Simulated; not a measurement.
No, configuration [Rn] 5f14 7s1.75 6d0.25 (fractional occupations, a model configuration).

Method: scalar-relativistic Kohn-Sham, LDA (Slater exchange, Perdew-Wang correlation), spin-unpolarised, spherical densities, finite nucleus; Fermi nuclear charge, rms radius 5.9 fm (estimated from 0.836 A^(1/3) + 0.57 fm); computed with a radial shooting solver on a logarithmic mesh with Libxc functionals.

Energy parts (eV):
| part | energy |
|---|---|
| total | -993874.85 |
| kinetic | 1227703.90 |
| electron-nucleus | -2571362.38 |
| Hartree | 364869.13 |
| exchange-correlation | -15085.50 |

Orbitals (lengths in bohr, moments of r in powers of bohr; r(90%) holds 90 % of the orbital's charge):
orbital  occ.  eigenvalue (eV)      <r^2>  r(90%)   <1/r>
1s          2        -149830.7  0.0001929  0.0218   149.7
2s          2        -29192.83   0.002841  0.0766   35.36
2p          6        -23251.54   0.002707  0.0770   27.62
3s          2        -7601.767    0.01827   0.186   12.88
3p          6        -5990.131    0.02053   0.199   10.74
3d         10        -4807.875    0.01727   0.188   9.831
4s          2        -2043.879    0.08254   0.386   5.649
4p          6        -1519.745    0.09953   0.427   4.811
4d         10        -1069.505     0.1074   0.451   4.336
4f         14        -619.6897     0.1006   0.451   3.996
5s          2        -472.2951     0.3324   0.768   2.633
5p          6        -302.4876     0.4329   0.882   2.221
5d         10        -146.6659     0.5823    1.04   1.867
5f         14          -6.0675      1.413    1.72   1.279
6s          2         -64.0333      1.627    1.72   1.105
6p          6         -25.9736      2.783    2.29  0.8263
6d       0.25          -0.5191      25.98    7.77  0.3237
7s       1.75          -4.4152      15.81    5.55  0.3356
7p          0          -0.9522      46.19    9.67  0.1979

The highest occupied level is 6d at -0.519 eV. The configuration is held as typed, so some empty levels lie below it. Summed over all electrons, <r^2> = 86.58 bohr^2, which gives a Langevin (diamagnetic) susceptibility term of -68.6 x 10^-6 cm^3/mol.

Time and hardware: the run behind this took 0.27 s of wall time on one thread (processor not recorded).
